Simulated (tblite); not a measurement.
Record of a relaxation.

C5H8F2GeO.
Atom-mapped SMILES: `[F:1][CH:2]([F:3])[O:4][C@@H:5]1[CH:6]=[CH:7][CH2:8][GeH2:9]1` (hydrogens: H10 on C2; H11 on C5; H12 on C6; H13 on C7; H14, H15 on C8; H16, H17 on Ge9)

Computed with GFN2-xTB (tblite), gas phase: L-BFGS steps from a force-field or distance-geometry start until the largest atomic force falls under 0.01 eV/Å. 8 of its 98 geometries are shown.

Step 0: E = -821.5147 eV, largest atomic force 2.942 eV/Å
```
atom  x, y, z in Å  |  force x, y, z in eV/Å
F1      2.760    0.474    1.255   -0.169  -0.130  -1.297
C2      2.651    0.228   -0.112   -0.969   0.930  -0.823
F3      3.534    1.062   -0.765   -1.109  -0.832   0.941
O4      1.344    0.475   -0.574    2.785  -0.576   0.752
C5      0.422   -0.417    0.052   -0.158  -0.987  -0.560
C6     -0.656   -0.762   -0.944   -0.810   0.056   0.019
C7     -1.919   -0.411   -0.681    0.828  -0.131   0.025
C8     -2.216    0.316    0.600   -1.274   0.174  -0.293
Ge9    -0.511    0.488    1.472    0.408   1.096   1.850
H10     2.964   -0.824   -0.312   -0.013   0.383   0.279
H11     0.866   -1.366    0.423    0.353   0.426  -0.541
H12    -0.409   -1.293   -1.855    0.175   0.114   0.147
H13    -2.720   -0.652   -1.366   -0.015   0.081   0.085
H14    -2.912   -0.286    1.220    0.037   0.529  -0.474
H15    -2.654    1.320    0.379   -0.085  -0.844   0.171
H16    -0.465   -0.318    2.803    0.081   0.492  -0.421
H17    -0.085    1.979    1.589   -0.063  -0.780   0.138
```

Step 14: E = -821.9607 eV, largest atomic force 0.114 eV/Å
```
atom  x, y, z in Å  |  force x, y, z in eV/Å
F1      2.672    0.490    1.206   -0.024   0.070   0.032
C2      2.630    0.215   -0.140   -0.053   0.005  -0.017
F3      3.486    1.059   -0.726   -0.095   0.026   0.050
O4      1.401    0.395   -0.626    0.055  -0.051   0.006
C5      0.430   -0.453    0.032   -0.035  -0.040  -0.053
C6     -0.669   -0.762   -0.939    0.055  -0.023  -0.020
C7     -1.914   -0.406   -0.668   -0.007   0.020  -0.005
C8     -2.257    0.320    0.600   -0.011  -0.033  -0.062
Ge9    -0.502    0.515    1.523    0.022  -0.046  -0.102
H10     3.026   -0.815   -0.254    0.022  -0.052   0.033
H11     0.941   -1.382    0.326   -0.060   0.060  -0.013
H12    -0.391   -1.263   -1.855   -0.036   0.017   0.021
H13    -2.720   -0.627   -1.357    0.031   0.037   0.056
H14    -2.982   -0.263    1.173    0.056   0.053   0.006
H15    -2.737    1.270    0.354    0.042  -0.054   0.062
H16    -0.410   -0.196    2.843    0.007  -0.026   0.026
H17    -0.013    1.915    1.690    0.032   0.039  -0.020
```

Step 28: E = -822.0044 eV, largest atomic force 0.109 eV/Å
```
atom  x, y, z in Å  |  force x, y, z in eV/Å
F1      2.446    0.619    1.236    0.018   0.063   0.041
C2      2.589    0.232   -0.081    0.002   0.047   0.028
F3      3.405    1.130   -0.642    0.025   0.003   0.010
O4      1.423    0.239   -0.720    0.065  -0.003  -0.012
C5      0.421   -0.540   -0.033    0.025   0.029   0.026
C6     -0.706   -0.787   -0.985    0.042  -0.002  -0.026
C7     -1.926   -0.380   -0.680   -0.046   0.011   0.029
C8     -2.204    0.323    0.611   -0.003   0.049   0.097
Ge9    -0.418    0.503    1.462    0.019  -0.016   0.055
H10     3.111   -0.745   -0.042   -0.018  -0.064  -0.031
H11     0.884   -1.489    0.272   -0.015  -0.011  -0.025
H12    -0.461   -1.264   -1.920   -0.029  -0.057  -0.038
H13    -2.762   -0.548   -1.343   -0.009   0.000  -0.058
H14    -2.885   -0.268    1.223   -0.055  -0.011  -0.006
H15    -2.696    1.276    0.421   -0.050   0.005  -0.021
H16    -0.324   -0.191    2.795    0.055   0.002  -0.012
H17     0.096    1.903    1.608   -0.026  -0.047  -0.057
```

Step 42: E = -822.0130 eV, largest atomic force 0.042 eV/Å
```
atom  x, y, z in Å  |  force x, y, z in eV/Å
F1      2.438    0.658    1.251    0.009   0.013  -0.039
C2      2.592    0.240   -0.059   -0.017  -0.013   0.017
F3      3.424    1.117   -0.628   -0.003  -0.018   0.028
O4      1.434    0.243   -0.714    0.002  -0.010  -0.008
C5      0.420   -0.543   -0.045    0.016  -0.003  -0.018
C6     -0.714   -0.780   -0.994   -0.002   0.021  -0.009
C7     -1.933   -0.373   -0.678    0.013  -0.003   0.006
C8     -2.210    0.316    0.623    0.003   0.000   0.006
Ge9    -0.414    0.487    1.459   -0.001   0.003  -0.002
H10     3.102   -0.745    0.006   -0.037   0.007  -0.007
H11     0.879   -1.499    0.241    0.003  -0.023   0.007
H12    -0.493   -1.275   -1.928    0.023   0.019  -0.007
H13    -2.767   -0.534   -1.348    0.005  -0.004   0.012
H14    -2.905   -0.277    1.219    0.003  -0.013   0.007
H15    -2.697    1.275    0.440   -0.010   0.003  -0.003
H16    -0.251   -0.191    2.791    0.002   0.002   0.016
H17     0.088    1.891    1.548   -0.010   0.019  -0.005
```

Step 55: E = -822.0165 eV, largest atomic force 0.048 eV/Å
```
atom  x, y, z in Å  |  force x, y, z in eV/Å
F1      2.415    0.698    1.246    0.038   0.019   0.022
C2      2.584    0.231   -0.043    0.013   0.002  -0.032
F3      3.456    1.060   -0.622    0.016   0.010   0.014
O4      1.441    0.244   -0.721   -0.002  -0.010  -0.018
C5      0.421   -0.536   -0.061    0.000  -0.008   0.026
C6     -0.713   -0.757   -1.011    0.018   0.003  -0.002
C7     -1.934   -0.376   -0.674   -0.002   0.021  -0.032
C8     -2.206    0.292    0.639   -0.034  -0.012  -0.016
Ge9    -0.405    0.487    1.453   -0.003   0.020   0.000
H10     3.056   -0.768    0.063    0.015  -0.028   0.014
H11     0.870   -1.501    0.217    0.005  -0.004   0.011
H12    -0.483   -1.219   -1.959   -0.017   0.000  -0.009
H13    -2.768   -0.529   -1.345   -0.034  -0.003   0.011
H14    -2.892   -0.311    1.234   -0.001  -0.034   0.012
H15    -2.705    1.247    0.465   -0.014   0.004   0.015
H16    -0.201   -0.158    2.798   -0.009   0.006  -0.024
H17     0.058    1.907    1.502    0.012   0.014   0.010
```

Step 69: E = -822.0270 eV, largest atomic force 0.056 eV/Å
```
atom  x, y, z in Å  |  force x, y, z in eV/Å
F1      2.417    0.823    1.213   -0.016  -0.011  -0.028
C2      2.608    0.178    0.002    0.000  -0.006   0.026
F3      3.592    0.841   -0.609   -0.010   0.035  -0.026
O4      1.509    0.207   -0.745    0.026  -0.017   0.018
C5      0.417   -0.485   -0.107    0.001   0.004  -0.004
C6     -0.717   -0.655   -1.069   -0.010  -0.009   0.007
C7     -1.947   -0.355   -0.682   -0.034   0.044  -0.008
C8     -2.218    0.208    0.680    0.019   0.002   0.023
Ge9    -0.397    0.555    1.403   -0.047   0.004   0.005
H10     2.973   -0.836    0.267   -0.016  -0.023  -0.006
H11     0.787   -1.476    0.196    0.007  -0.007   0.002
H12    -0.494   -1.035   -2.054    0.026  -0.012   0.024
H13    -2.794   -0.504   -1.336   -0.003   0.015  -0.043
H14    -2.777   -0.511    1.281    0.025  -0.013   0.001
H15    -2.845    1.097    0.600    0.006  -0.021  -0.009
H16    -0.113   -0.038    2.754    0.022   0.001   0.023
H17    -0.007    1.998    1.391    0.002   0.013  -0.004
```

Step 83: E = -822.0312 eV, largest atomic force 0.027 eV/Å
```
atom  x, y, z in Å  |  force x, y, z in eV/Å
F1      2.407    0.848    1.195   -0.004  -0.005  -0.011
C2      2.607    0.158    0.011    0.020  -0.013   0.007
F3      3.602    0.791   -0.614   -0.001   0.014   0.000
O4      1.518    0.170   -0.750    0.002  -0.004   0.006
C5      0.409   -0.484   -0.105    0.001   0.002   0.002
C6     -0.718   -0.634   -1.077   -0.018   0.020   0.004
C7     -1.948   -0.323   -0.697    0.009  -0.018   0.001
C8     -2.218    0.181    0.690    0.003  -0.010  -0.017
Ge9    -0.398    0.581    1.391    0.006   0.009   0.007
H10     2.958   -0.850    0.316   -0.005   0.001  -0.002
H11     0.752   -1.480    0.216    0.014  -0.008   0.000
H12    -0.478   -0.994   -2.066   -0.016   0.007  -0.001
H13    -2.788   -0.436   -1.367    0.002   0.010   0.008
H14    -2.708   -0.597    1.278   -0.001  -0.007  -0.004
H15    -2.901    1.029    0.662    0.005   0.006   0.000
H16    -0.069    0.021    2.748   -0.012   0.002   0.021
H17    -0.032    2.032    1.351   -0.004  -0.005  -0.021
```

Step 97: E = -822.0321 eV, largest atomic force 0.010 eV/Å
```
atom  x, y, z in Å  |  force x, y, z in eV/Å
F1      2.404    0.852    1.192    0.002  -0.003   0.009
C2      2.609    0.151    0.017   -0.004   0.002  -0.003
F3      3.606    0.779   -0.610    0.003   0.008  -0.001
O4      1.523    0.158   -0.748   -0.005   0.000  -0.001
C5      0.409   -0.490   -0.106   -0.001   0.001   0.005
C6     -0.719   -0.622   -1.081    0.004  -0.004   0.002
C7     -1.948   -0.314   -0.697   -0.002  -0.008   0.004
C8     -2.216    0.167    0.698   -0.007   0.001  -0.002
Ge9    -0.397    0.582    1.388    0.004  -0.005   0.000
H10     2.959   -0.854    0.331    0.002  -0.009   0.001
H11     0.746   -1.490    0.211   -0.005   0.004  -0.003
H12    -0.481   -0.967   -2.075   -0.004   0.004  -0.003
H13    -2.789   -0.412   -1.369    0.004   0.000  -0.001
H14    -2.694   -0.625    1.278    0.004  -0.003  -0.002
H15    -2.908    1.008    0.686   -0.003   0.003  -0.002
H16    -0.068    0.055    2.760    0.002   0.004  -0.004
H17    -0.045    2.034    1.308    0.007   0.007  -0.001
```

**Question.** Summarise the path.

**Answer.** The energy falls by 11.93 kcal/mol from step 0 to step 97; nine tenths of that is first reached at step 22. It rises by more than 0.2 meV at step 68. The largest force goes from 2.942 to 0.010 eV/Å. Among the bonds C5–Ge9 changes most, from 1.925 to 2.008 Å; the atoms move by 0.362 Å rms after alignment.

**Question.** Follow the three bonds and two angles with the largest change from start to end.

**Answer.** 
| step | E above end (kcal/mol) | largest force (eV/Å) | C5–Ge9 (Å) | C2–O4 (Å) | C8–Ge9 (Å) | O4–C5–H11 (°) | H16–Ge9–H17 (°) |
| --- | --- | --- | --- | --- | --- | --- | --- |
| 0 | 11.93 | 2.942 | 1.925 | 1.408 | 1.923 | 115.0 | 115.1 |
| 4 | 3.50 | 0.437 | 1.994 | 1.333 | 1.975 | 110.6 | 117.5 |
| 8 | 2.05 | 0.220 | 1.992 | 1.328 | 1.978 | 106.9 | 112.1 |
| 13 | 1.70 | 0.122 | 2.007 | 1.334 | 1.993 | 107.7 | 109.7 |
| 17 | 1.53 | 0.116 | 2.004 | 1.331 | 1.992 | 107.9 | 107.7 |
| 21 | 1.25 | 0.187 | 2.010 | 1.332 | 1.995 | 108.7 | 107.0 |
| 25 | 0.83 | 0.168 | 2.009 | 1.328 | 1.987 | 107.6 | 108.1 |
| 30 | 0.58 | 0.083 | 2.007 | 1.331 | 1.986 | 107.9 | 109.5 |
| 34 | 0.51 | 0.060 | 2.006 | 1.330 | 1.988 | 107.6 | 109.9 |
| 38 | 0.47 | 0.054 | 2.008 | 1.330 | 1.988 | 107.9 | 109.7 |
| 42 | 0.44 | 0.042 | 2.004 | 1.330 | 1.988 | 107.5 | 109.5 |
| 46 | 0.42 | 0.043 | 2.006 | 1.330 | 1.988 | 107.5 | 109.4 |
| 51 | 0.39 | 0.036 | 2.006 | 1.329 | 1.989 | 107.7 | 109.5 |
| 55 | 0.36 | 0.048 | 2.006 | 1.329 | 1.987 | 107.6 | 109.7 |
| 59 | 0.31 | 0.071 | 2.005 | 1.329 | 1.989 | 107.2 | 109.9 |
| 63 | 0.22 | 0.084 | 2.010 | 1.331 | 1.986 | 106.9 | 109.6 |
| 67 | 0.14 | 0.070 | 2.006 | 1.329 | 1.990 | 107.4 | 109.6 |
| 72 | 0.09 | 0.049 | 2.008 | 1.329 | 1.987 | 107.3 | 109.7 |
| 76 | 0.07 | 0.041 | 2.006 | 1.329 | 1.992 | 107.4 | 109.6 |
| 80 | 0.03 | 0.031 | 2.007 | 1.329 | 1.991 | 107.3 | 109.7 |
| 84 | 0.02 | 0.026 | 2.006 | 1.328 | 1.991 | 107.5 | 109.4 |
| 89 | 0.01 | 0.017 | 2.008 | 1.328 | 1.990 | 107.4 | 109.6 |
| 93 | 0.00 | 0.017 | 2.008 | 1.328 | 1.991 | 107.4 | 109.7 |
| 97 | 0.00 | 0.010 | 2.008 | 1.328 | 1.990 | 107.4 | 109.7 |

The cost below is that of the whole relaxation. On Intel Xeon at 2.70 GHz, one thread, shared host with 64 logical CPUs at a one-minute load of 60, this took 1.3 s of wall time.
